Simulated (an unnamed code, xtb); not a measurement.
Breaking the As1–H2 bond in AsH3 (SMILES [AsH3]) (multiplicity 1 held, fragments rigid). Energies count from the point at 1.525 Å.
Geometry at that point (charge 0, multiplicity 1):
```xyz
4

As     0.0004     0.0004     0.0708
H     -0.2814     1.2323    -0.7831
H     -0.9371    -0.8619    -0.7681
H      1.2044    -0.3827    -0.7836
```

| level | energy at R = 4.881 Å (kJ/mol) | cost |
|---|---|---|
| GFN2-xTB | 386.2 | - |
| R-HF/cc-pVDZ | 687.7 | - |
| U-HF/cc-pVDZ | 232.1 | - |
| R-MP2/cc-pVDZ | 407.4 | - |
| U-MP2/cc-pVDZ | 300.4 | - |
| R-SCS-MP2/cc-pVDZ | 352.9 | - |
| U-SCS-MP2/cc-pVDZ | 307.7 | - |
| R-CCSD/cc-pVDZ | 346.2 | - |
| U-CCSD/cc-pVDZ | 309.7 | - |
| R-CCSD(T)/cc-pVDZ | 274.6 | - |
| U-CCSD(T)/cc-pVDZ | 311.8 | - |
| R-CCSDT/cc-pVDZ | 312.9 | - |
| R-CCSDT(Q)/cc-pVDZ | 311.5 | - |
| CASSCF(2,2)/cc-pVDZ | 283.4 | - |
| SC-NEVPT2 on CASSCF(2,2)/cc-pVDZ | 299.9 | ×1 |
| FIC-NEVPT4(SD) on CASSCF(2,2)/cc-pVDZ | 308.6 | ×1 |
| FIC-MRCISD on CASSCF(2,2)/cc-pVDZ | 309.7 | - |
| FIC-MRCISD+Q on CASSCF(2,2)/cc-pVDZ | 311.8 | ×1 |

The rows run from 232.1 (U-HF/cc-pVDZ) to 687.7 kJ/mol (R-HF/cc-pVDZ). In cc-pVDZ the value moves R-HF 687.7, R-MP2 407.4, R-CCSD 346.2, R-CCSD(T) 274.6, a shift of -413.1 from R-HF to R-CCSD(T). At this distance restricted CCSD ends too high and restricted CCSD(T) falls too low (U-CCSD(T) and FIC-MRCISD+Q both give 311.8 kJ/mol): this is a failure of these methods on a closed-shell reference, and neither value is the bond's true energy.

Restricted levels (R-, RO-) in cc, def2 and unpolarised 6-31G sets keep to the state of the molecule at rest. Unrestricted levels (U-) break spin symmetry where that is lower. Active spaces are followed from a long bond inwards. Curves can end on different states.

Frozen-core correlation. Filled d and f shells under p-block atoms count as core.

Doubts at one or more of the structures used: a restricted determinant that unrestricted orbitals would lower (R-HF/cc-pVDZ, R-MP2/cc-pVDZ, R-SCS-MP2/cc-pVDZ, R-CCSD/cc-pVDZ, R-CCSD(T)/cc-pVDZ, R-CCSDT/cc-pVDZ, R-CCSDT(Q)/cc-pVDZ); a spin-contaminated determinant (U-HF/cc-pVDZ, U-MP2/cc-pVDZ, U-SCS-MP2/cc-pVDZ, U-CCSD/cc-pVDZ, U-CCSD(T)/cc-pVDZ); other coupled-cluster roots lie near (R-CCSD/cc-pVDZ, R-CCSD(T)/cc-pVDZ, R-CCSDT/cc-pVDZ, R-CCSDT(Q)/cc-pVDZ); T1 above 0.05 (R-CCSD/cc-pVDZ, R-CCSD(T)/cc-pVDZ, R-CCSDT/cc-pVDZ, R-CCSDT(Q)/cc-pVDZ).

Programs: the unnamed code with Gaussian orbitals; xtb for the GFN methods. Each number belongs to the level named beside it. The GFN methods have no spin term and hold the electronic entropy of 300 K.

Costs are rough ratios of core time to FIC-NEVPT4(SD) on CASSCF(2,2)/cc-pVDZ (about 2.4 s over the structures, on one shared machine); a dash marks a level with no comparable run of its own.
